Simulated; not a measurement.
The numbers below are computed, except where a source is named.
All-electron atom: Pu63+ in [Ar] 3d10 4s2 4p1.

Code: a radial shooting solver on a logarithmic mesh with Libxc functionals. Model: scalar-relativistic Kohn-Sham, BLYP, spin-polarised, spherical densities, finite nucleus; open shells are filled with parallel spins first (spin-orbit coupling, left out, can overturn this in heavy ions); Fermi nuclear charge, rms radius 5.8948 fm.

Energy parts (eV):
| part | energy |
|---|---|
| total | -710495.99 |
| kinetic | 857709.87 |
| electron-nucleus | -1670215.68 |
| Hartree | 111184.63 |
| exchange-correlation | -9174.80 |

Orbitals (lengths in bohr, moments of r in powers of bohr; r(max) is where P^2 peaks):
| orbital | occ. | eigenvalue (eV) | <r^2> | r(max) | <1/r> |
|---|---|---|---|---|---|
| 1s up | 1 | -126139.2 | 0.0002463 | 0.007817 | 127.4 |
| 1s down | 1 | -126137.6 | 0.0002463 | 0.007817 | 127.4 |
| 2s up | 1 | -26925.75 | 0.003654 | 0.04668 | 30.12 |
| 2s down | 1 | -26924.87 | 0.003654 | 0.04668 | 30.12 |
| 2p up | 3 | -22902.86 | 0.003297 | 0.04009 | 24.88 |
| 2p down | 3 | -22901.54 | 0.003297 | 0.04009 | 24.88 |
| 3s up | 1 | -9547.942 | 0.02267 | 0.1312 | 11.29 |
| 3s down | 1 | -9546.424 | 0.02266 | 0.1312 | 11.29 |
| 3p up | 3 | -8422.130 | 0.02416 | 0.1339 | 9.836 |
| 3p down | 3 | -8420.397 | 0.02415 | 0.1339 | 9.837 |
| 3d up | 5 | -7518.706 | 0.01983 | 0.1090 | 9.102 |
| 3d down | 5 | -7517.144 | 0.01982 | 0.1090 | 9.104 |
| 4s up | 1 | -4719.401 | 0.08657 | 0.2753 | 5.558 |
| 4s down | 1 | -4710.546 | 0.08650 | 0.2751 | 5.563 |
| 4p up | 1 | -4294.432 | 0.09495 | 0.2886 | 5.007 |
| 4p down | 0 | -4285.319 | 0.09492 | 0.2884 | 5.010 |

The highest occupied level is 4p up at -4294.4 eV. Spin moment in Bohr magnetons: 1. The spin density at the nucleus is -131.58 e/bohr^3 (1s -62.64, 2s 19.02, 3s 0.47, 4s -88.42). For comparison, the ionisation energy in NIST's Atomic Spectra Database is 4585 eV (theoretical). In exact Kohn-Sham theory the highest level is minus the ionisation energy; the functional's error, spin-orbit coupling or QED terms that a run lacks, the filling of open shells and the uncertainty of a tabulated value can all part the two. The density falls to 0.001 e/bohr^3 at r = 0.71 bohr. Summed over all electrons, <r^2> = 0.6841 bohr^2, which gives a Langevin (diamagnetic) susceptibility term of -0.542 x 10^-6 cm^3/mol. The electron density at the nucleus is 8.044e+06 e/bohr^3 (large components only).

Run time: the calculation behind this took 0.18 s of wall time on one thread (processor not recorded).
